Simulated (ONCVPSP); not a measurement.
# How hard is this radium ONCV potential?

```json
{"Element": "Ra (Z = 88)", "Generator": "ONCVPSP 4.0.1", "Type": "optimised norm-conserving Vanderbilt (ONCV)", "Functional": "PBE", "Relativity": "scalar-relativistic", "Frozen core": "[Xe] 4f14 5d10", "Valence charge": "10", "Reference configuration": "6s2 6p6 7s2", "Partial waves": "6s+7s: rc 2.80 bohr, ncon 5, nbas 8, qcut 5.5 1/bohr, 3 projectors, debl 1.1 Ha; 6p: rc 3.35 bohr, ncon 4, nbas 8, qcut 4.5 1/bohr, 3 projectors, debl 0.5 Ha; d scattering state at 0.26 Ha: rc 3.50 bohr, ncon 4, nbas 8, qcut 3.2 1/bohr, 1 projector", "Local potential": "polynomial inside 2.75 bohr (lpopt 4, dvloc0 0 Ha)", "Core correction": "Teter function, fcfact 2.75, rcfact 1.15"}
```

In the p channel the program set the typed energies aside and used -0.609, 0.250, 0.750 Ha. In the d channel the program set the typed energies aside and used 0.050 Ha.

Question: For each optimised wave give the share of its norm inside rc, the residual kinetic energy above qcut (Ha) and the cutoffs (Ha) for errors of 10, 1, 0.1 and 0.01 mHa per electron.

Answer:

```tsv
wave	norm inside rc	residual KE	10 mHa	1 mHa	0.1 mHa	0.01 mHa
6s	0.967	2.8e-07	7.4	9.8	11.6	13.1
7s	0.084	1.3e-07	5.5	8.5	10.8	12.6
s projector 3	0.249	1.9e-06	8.1	10.6	12.5	14.0
6p	0.944	1.2e-08	2.6	3.5	4.3	6.7
p projector 2	0.098	1.2e-07	2.2	3.2	5.6	7.9
p projector 3	0.263	1.1e-06	2.8	4.4	7.9	9.0
d projector 1	0.105	1.1e-06	1.6	2.7	3.6	4.5
```

The occupied waves need 9.8 Ha and 12 Ha for 1 and 0.1 mHa.

Time and hardware: the ONCVPSP run behind this took 5.5 s (wall time) on one thread (processor not recorded).
